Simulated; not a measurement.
Results of a calculation; reference values are marked as such.
Orbital eigenvalues (eV) of neutral protactinium, [Rn] 5f2 6d1 7s2, at several levels of relativity; Dirac values are averaged over j with weights 2j + 1. Spin-unpolarised spherical Kohn-Sham, PBE, point nucleus unless stated (finite: rms radius 5.6995 fm), a radial shooting solver on a logarithmic mesh with Libxc functionals. A level marked "c x" has the speed of light scaled by that factor and shares open shells by 2j + 1; other Dirac levels either fill j = l - 1/2 first or share by 2j + 1.

| shell | non-rel. | Dirac, 2j+1 shares | Dirac, low j first | Dirac, c x 1.25 | change of magnitude, last against first (%) |
|---|---|---|---|---|---|
| 4s | -1064.4 | -1333.4 | -1333.0 | -1216.8 | +14.32 |
| 4p | -939.12 | -1034.7 | -1034.2 | -994.91 | +5.94 |
| 4d | -705.90 | -692.36 | -691.91 | -698.21 | -1.09 |
| 4f | -383.56 | -347.07 | -346.63 | -360.91 | -5.90 |
| 5s | -230.58 | -293.27 | -292.85 | -265.86 | +15.30 |
| 5p | -182.73 | -200.41 | -200.00 | -192.87 | +5.55 |
| 5d | -99.587 | -92.608 | -92.229 | -95.328 | -4.28 |
| 6s | -34.887 | -45.432 | -45.166 | -40.636 | +16.48 |
| 6p | -21.664 | -23.065 | -22.849 | -22.351 | +3.17 |
| 5f | -8.4692 | -2.2451 | -1.9809 | -4.4121 | -47.90 |
| 6d | -3.7539 | -2.3784 | -2.2763 | -2.8564 | -23.91 |
| 7s | -3.4005 | -4.1702 | -4.1042 | -3.7924 | +11.53 |

Time and hardware: 4 timed runs behind this took 0.16 to 0.28 s of wall time each, on one thread (processor not recorded).
